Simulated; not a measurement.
An elementary step

Start structure (SiNH$_{8}$OF, closed shell), relaxed at PBE0-D4/def2-TZVP:

Si1  (-0.991, -1.047, 0.175)
H2  (0.455, -1.378, 0.011)
H3  (-1.867, -1.229, -1.008)
H4  (-1.320, 0.035, 1.137)
N5  (-0.315, 0.749, -1.021)
H6  (2.182, 1.257, 1.615)
F7  (-1.441, -2.347, 1.061)
H8  (1.826, -0.037, 0.878)
O9  (2.051, 0.889, 0.738)
H10  (-1.050, 1.439, -1.114)
H11  (-0.001, 0.502, -1.952)
H12  (0.470, 1.167, -0.521)
(Å)

The step: SiH₃F ([F][SiH3]) + H₂O + NH₃ → SiNH₄F ([NH2][SiH2][F]) + H₂O + H₂; bonds formed: Si1–N5, H2–H8, O9–H12; bonds broken: Si1–H2, N5–H12, H8–O9. Basis: def2-TZVPP and def2-QZVPP; cores frozen in the correlated methods. Extrapolation: Hartree–Fock as exp(−7.88 √X), correlation as X^−2.97. Energies below are by CCSD(T) at an estimated basis limit (MP2 extrapolated from triple and quadruple zeta, plus CCSD(T) − MP2 in triple zeta).

**Question.** What are the electronic barrier and the energy of the step, from the start structure to the end structure? (To be estimated.)

**Answer.** Computed: Barrier 41.96 kcal/mol; step energy -5.67 kcal/mol (downhill); reverse barrier, their difference, 47.63 kcal/mol. Barrier and step energy count from the start structure, the reverse barrier from the end structure.

The saddle point: One imaginary mode of 1504i cm⁻¹.
```json
{"pair": "Si1–N5", "start (Å)": "2.26", "saddle (Å)": "1.84", "end (Å)": "1.70"}
{"pair": "H2–H8", "start (Å)": "2.10", "saddle (Å)": "1.05", "end (Å)": "0.75"}
{"pair": "O9–H12", "start (Å)": "2.04", "saddle (Å)": "1.20", "end (Å)": "0.97"}
{"pair": "Si1–H2", "start (Å)": "1.49", "saddle (Å)": "1.78", "end (Å)": "4.00"}
{"pair": "N5–H12", "start (Å)": "1.02", "saddle (Å)": "1.30", "end (Å)": "2.17"}
{"pair": "H8–O9", "start (Å)": "0.96", "saddle (Å)": "1.20", "end (Å)": "2.56"}
```

Zero-point energy (harmonic, PBE0-D4): ZPE is 57.07 kcal/mol at the start and 53.66 kcal/mol at the saddle, so the barrier goes from 41.96 to 38.54 kcal/mol.

T1 diagnostic: at most 0.012.

Labels in which every atom is bracketed show which atoms are joined, not bond orders.

For scale, one of the runs: CCSD(T)/def2-TZVPP, 247 basis functions, launched by `dft run in.yaml --threads 4 --pin off --events-out ev --progress --plain --max-ram 9574MiB`. The run took 2.2 min on 4 CPU threads of an Arm Neoverse V1 (shared host), with 5.3 GiB of host memory at its peak.
